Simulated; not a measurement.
One start relaxed at several levels (unnamed code in def2-TZVP; correlated levels with the program's default frozen cores; the program runs unrestricted): [GeH]+, multiplicity 3.

```xyz
2

Ge     0.0455    -0.0417    -0.7939
H     -0.0455     0.0417     0.7939
```
Charge +1, spin multiplicity 3.

MP2 started from a stationary point reached with r2SCANh/def2-TZVP; CCSD(T) started from a stationary point reached with r2SCANh/def2-TZVP. Bonds are judged by distance (1.2 times the sum of covalent radii, 1.32 for bridging hydrogen, 1.5 where pieces are held stiffly; atoms across a flat four-ring of two O, N, S or halogen bridges, and doubly bridged s-block atoms, are not joined).

The multiplicity alone is fixed; the levels may sit in different spatial states.

```tsv
level	first stationary point	lowering from it (kcal/mol)	final structure	point group	Ge–H bonds (Å)	lowest mode (cm⁻¹)	rough cost (core-s, shared machine)
r2SCANh	minimum	0.0	same bonds	C∞v	1.652	1319	30
CAM-B3LYP	minimum	0.0	same bonds	C∞v	1.680	1225	20
MP2	minimum	0.0	same bonds	C∞v	1.614	1504	20 (from a pre-relaxed start)
CCSD(T)	minimum	0.0	same bonds	C∞v	1.641	1429	200 (from a pre-relaxed start)
```

r2SCANh: At this level the state lies 47.2 kcal/mol above the end found at multiplicity 1.
r2SCANh, CAM-B3LYP: At the end point <S²> = 2.01.
CAM-B3LYP: At this level the state lies 53.7 kcal/mol above the end found at multiplicity 1.
MP2: At this level the state lies 50.8 kcal/mol above the end found at multiplicity 1.
MP2, CCSD(T): At the end point <S²> of the reference = 2.03.
CCSD(T): At this level the state lies 53.0 kcal/mol above the end found at multiplicity 1.
